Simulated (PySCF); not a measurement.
**Steps of a relaxation of [Ce(NC)3]+**

[Ce(NC)3]+ (singlet). PySCF 2.14.0, RKS PBE0, Ce lcecp-2-SVP with ECP46, N def2-SVP, C def2-SVP; non-relativistic Hamiltonian with scalar-relativistic core potentials where named; density fitting; no spin-orbit coupling. Origin of the start: displaced along the imaginary mode. Columns: position (Å) and force (eV/Å). Energies are counted from the last step; some of the 16 steps are shown. Forces carry noise of the integration grid, about 0.01 to 0.03 eV/Å.

Run from Python with OMP_NUM_THREADS=2. Where DIIS fails, smearing, a level shift and second-order steps follow.
It took 79 s on 2 threads of Arm Neoverse V1 (shared host), from the converged density of the start.

```xyz
7
step 0  E = 0.205 eV
Ce    0.0000    0.0000   -0.1385     0.00    0.00    0.24
N     2.1418    0.0000    0.2471    -0.80    0.00   -0.15
C     3.3456    0.0000    0.2500    -0.05    0.00    0.07
N    -1.0709    1.8549    0.2471     0.40   -0.69   -0.16
C    -1.6728    2.8973    0.2500     0.02   -0.04    0.07
N    -1.0709   -1.8549    0.2471     0.40    0.69   -0.16
C    -1.6727   -2.8974    0.2500     0.02    0.04    0.07
```

```xyz
7
step 5  E = 0.026 eV
Ce    0.0000    0.0000   -0.6016     0.00    0.00    0.09
N     1.9766    0.0000    0.1803     0.13    0.00   -0.08
C     3.1457    0.0000    0.4712    -0.09    0.00    0.05
N    -0.9883    1.7117    0.1803    -0.07    0.11   -0.08
C    -1.5729    2.7242    0.4712     0.05   -0.08    0.05
N    -0.9882   -1.7118    0.1803    -0.07   -0.11   -0.08
C    -1.5728   -2.7242    0.4712     0.05    0.08    0.05
```

```xyz
7
step 10  E = 0.003 eV
Ce    0.0000    0.0000   -0.6524     0.00    0.00    0.03
N     1.9874    0.0000    0.1111    -0.04    0.00   -0.03
C     3.1058    0.0000    0.5573    -0.01    0.00    0.02
N    -0.9937    1.7212    0.1111     0.02   -0.04   -0.03
C    -1.5529    2.6897    0.5573     0.00   -0.01    0.02
N    -0.9937   -1.7212    0.1111     0.02    0.04   -0.03
C    -1.5529   -2.6897    0.5573     0.00    0.01    0.02
```

**Question.** Where does the relaxation end?

**Answer.** It converges at step 15 in C3v:
```xyz
7
step 15  E = 0
Ce    0.0000    0.0000   -0.7078
N     1.9730    0.0000    0.0848
C     3.0604    0.0000    0.6021
N    -0.9865    1.7086    0.0848
C    -1.5302    2.6503    0.6021
N    -0.9865   -1.7087    0.0848
C    -1.5301   -2.6504    0.6021
```

**Question.** How did the contacts change?

**Answer.** 
```tsv
contact	start (Å)	end (Å)
Ce1–N2 (NC)	2.176	2.126
Ce1–N4 (NC)	2.176	2.126
Ce1–N6 (NC)	2.176	2.126
```
